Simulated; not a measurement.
Program: an electronic-structure code.

input.yaml

```yaml
crystal:
  periodic: [false, false, false]
  atoms:
    - { symbol: Si, position_ang: [-0.982273, 0.988903, -0.923653] }
    - { symbol: C, position_ang: [0.02251, -0.237633, 0.014885] }
    - { symbol: C, position_ang: [0.358623, -1.457339, 0.332458] }
    - { symbol: C, position_ang: [1.141834, -0.41961, 1.054328] }
    - { symbol: H, position_ang: [-1.953262, 0.302251, -1.816414] }
    - { symbol: H, position_ang: [-1.724007, 1.862326, 0.024773] }
    - { symbol: H, position_ang: [-0.087884, 1.848287, -1.744729] }
    - { symbol: H, position_ang: [0.197044, -2.516378, 0.187357] }
    - { symbol: H, position_ang: [0.933561, -0.20788, 2.106973] }
    - { symbol: H, position_ang: [2.176954, -0.214125, 0.767023] }
basis:
  gaussian: { orbitals: "6-31G*" }
hamiltonian:
  xc: b3lyp
md:
  timestep: 0.5
  n_steps: 25
  ensemble: NVE
  temperature: 1000.0
  initial_velocities: maxwell_boltzmann
  seed: 233156
scf:
  lower_state_search: "off"
```

Command:

```bash
$ dft run input.yaml --threads 1 --pin off --max-ram 2048MiB --backend cpu --events-out ev --progress --plain --runs-dir out
```

**Question.** Does this input run?

**Answer.** The program refused the input.

```
Error: YAML parse error: error: line 21 column 13: unknown variant `NVE`, expected one of nve, nve_milne, nvt_langevin, nvt_nose_hoover, npt_langevin
  --> <input>:21:13
   |
19 |   timestep: 0.5
20 |   n_steps: 25
21 |   ensemble: NVE
   |             ^ unknown variant `NVE`, expected one of nve, nve_milne, nvt_langevin, nvt_nose_hoover, npt_langevin
22 |   temperature: 1000.0
23 |   initial_velocities: maxwell_boltzmann
```

Cost: the B3LYP/6-31G* dynamics run behind this (10 atoms in its input) lasted 0.02 s of wall time on one thread of Arm Neoverse V2. The host was shared with other jobs. The program was a development build.
